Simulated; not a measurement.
Reaction (cleavage of the Si–B bond): `FB[SiH3]` + `CCO` → `CCO[SiH3]` + `BF`

Isolated molecules relaxed with PBE0-D4/def2-TZVP; ΔE leaves out vibrations. CCSD(T)/CBS adds triple-zeta CCSD(T) − MP2 to the extrapolated MP2 energy (def2 sets, frozen cores). This one scheme is used for every species. Functionals use def2-TZVPP. One conformer a species, not always the lowest.

```csv
species,revPBE-D4 energy (Eh)
`FB[SiH3]`,-416.57840
`CCO`,-155.06963
`CCO[SiH3]`,-445.74747
`BF`,-125.93688
```

Problem. Work out ΔE.

Solution. ΔE = (-445.74747) + (-125.93688) − (-416.57840) − (-155.06963) = -0.03632 Eh = -95.4 kJ/mol. CCSD(T)/CBS gives -115.9 kJ/mol.

Largest T1 diagnostic among the species: 0.014.

From BLYP to BHLYP (50 % exact exchange), in def2-TZVPP and without D4, ΔE moves by −16.6 kJ/mol. Leaving LDA and LC-ωPBE aside and taking each functional with its dispersion term where it has one, the values, not all of them listed here, spread over 33.0 kJ/mol, from BHLYP-D4 to PBE-D4.

Wall-clock times of runs on species here (4 to 12 atoms): revPBE-D4/def2-TZVPP single point (4 runs), 0.3 to 1.8 s each; PBE0-D4/def2-TZVP vibrational analysis (4 runs), 2.1 s to 2 min each. They ran on 2 to 4 threads of Arm Neoverse V1 (where recorded). Some hosts were shared, so the times are rough. The program was a development build.
